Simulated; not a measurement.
Reactions of C$_{7}$H$_{12}$ (`C#CCCCCC`).

Isolated molecules relaxed with PBE0-D4/def2-TZVP; ΔE leaves out vibrations. CBS: MP2 limit from def2 TZ/QZ plus the TZ coupled-cluster correction, frozen cores. This one scheme is used for every species. Triplets are unrestricted, without spin–orbit coupling. One conformer a species, not always the lowest.

(1) Order these by ΔE at CCSD(T)/CBS, lowest first. (Estimate.)
A. `C#CCCCCC` + `CNCN` → `C#CN(C)CN` + `CCCCC`
B. `C#CCCCCC` → `CC1=C(C)CCC1`
C. `C#CCCCCC` → `CCC#CCCC`
D. `C#CCCCCC` → `C[C@@]12CCC[C@@H]1C2`
E. `C#CCCCCC` + `CCC` → `C#CCCCCCCC` + CH₄
F. `C#CCCCCC` + `CCO` → `C#CCOCC` + `CCCC`
G. `C#CCCCCC` → `CCC1=CCCC1`
H. `C#CCCCCC` → `C#CCCCC` + `[CH2]` (triplet)

Largest T1 diagnostic: 0.011, for `C#CN(C)CN`.

Results:

(1) B (-143.8 kJ/mol), G (-129.5 kJ/mol), D (-106.4 kJ/mol), C (-17.4 kJ/mol), E (-7.1 kJ/mol), A (+20.7 kJ/mol), F (+41.8 kJ/mol), H (+435.0 kJ/mol).

Wall times of runs on species here: PBE0-D4/def2-TZVP vibrational analysis (8 runs), 1.7 s to 3.2 min each. They ran on 2 to 4 threads of AMD EPYC 7R13 or Arm Neoverse V1 (where recorded), plus one NVIDIA H100 GPU for one of the runs. Some shared hosts and GPUs; development build.
